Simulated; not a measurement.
Someone meant to run HF/def2-TZVP run with an electronic-structure code on HIn, triplet, at a GFN2-xTB geometry (such geometries of metal compounds can be far from the true shape) (the spin is typed, not shown lowest) (core potentials on In).

The program was given this input:
Input:
```yaml
crystal:
  periodic: [false, false, false]
  atoms:
    - {symbol: In, position: [-0.00000000, -0.00000000, -0.03944113]}
    - {symbol: H, position_ang: [0.00000000, 0.00000000, 1.93261555]}
basis:
  gaussian:
    orbitals: def2-TZVP
hamiltonian:
  xc: hf
magnetization: {spin_polarized: true, initial_magnetization: 2}
```

It wrote (shortened):

```
Error: invalid value for `crystal.atoms`: an atom of a molecule in open space has symbol and position_ang alone
```

**Question.** Why isn't this the intended calculation, and what should change?

**Answer.** position was typed without its unit. The program stops before any SCF cycle: `Error: invalid value for 'crystal.atoms': an atom of a molecule in open space has symbol and position_ang alone`. Mend: position_ang.
```diff
   atoms:
-    - {symbol: In, position: [-0.00000000, -0.00000000, -0.03944113]}
+    - {symbol: In, position_ang: [-0.00000000, -0.00000000, -0.03944113]}
```
The mended run converges to -189.72133 Eh.
